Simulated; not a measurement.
The numbers below are computed, except where a source is named.
Kinetic energies: the exact non-interacting value of the Kohn-Sham orbitals and orbital-free approximations, as 100 (|E| - |E exact|)/|E exact|, negative where the magnitude is too small. Species: Zn [Ar] 3d10 4s2; Rg [Rn] 5f14 6d10 7s1; O+ [He] 2s2 2p3; Tc [Kr] 4d5 5s2; Gd3+ [Xe] 4f7. Code: a radial shooting solver on a logarithmic mesh with Libxc functionals. Model: non-relativistic Kohn-Sham, exchange-only LDA, spin-polarised, spherical densities, point nucleus. Every spin shell is full or empty, so the densities are truly spherical. Functionals are evaluated on that one density, not self-consistently.

| functional | Zn | Rg | O+ | Tc | Gd3+ |
|---|---|---|---|---|---|
| exact (hartree) | 1773.91 | 40057.0 | 73.5558 | 4198.37 | 10809.4 |
| Thomas-Fermi | -6.36 | -4.14 | -8.95 | -5.54 | -4.99 |
| von Weizsacker | -50.71 | -68.32 | -21.48 | -56.34 | -61.73 |
| TF + vW | +42.93 | +27.53 | +69.57 | +38.13 | +33.28 |
| TF + vW/9 | -0.89 | -0.62 | -0.22 | -0.68 | -0.74 |
| TF + vW/5 | +3.49 | +2.19 | +6.76 | +3.20 | +2.66 |
| LC94 | -0.12 | +0.04 | +0.10 | +0.07 | -0.01 |
| APBEK | -0.03 | +0.05 | +0.19 | +0.13 | +0.02 |
| revAPBEK | +0.21 | +0.17 | +0.79 | +0.33 | +0.18 |
| Perdew 92 | -0.88 | -0.62 | -0.20 | -0.68 | -0.73 |
| Thakkar | -0.57 | -0.86 | +0.15 | -0.52 | -0.74 |
| Pearson | -1.30 | -0.74 | -2.99 | -0.96 | -0.93 |
| PG1 | +18.42 | +10.93 | +36.45 | +16.00 | +13.56 |
| DePristo-Kress | -0.21 | -0.20 | -0.63 | -0.07 | -0.21 |
| Ernzerhof | -0.51 | -0.45 | +1.16 | -0.38 | -0.50 |

Run times: 5 timed runs behind this took 0.13 to 0.52 s of wall time each (median 0.29 s), on one thread (processor not recorded).
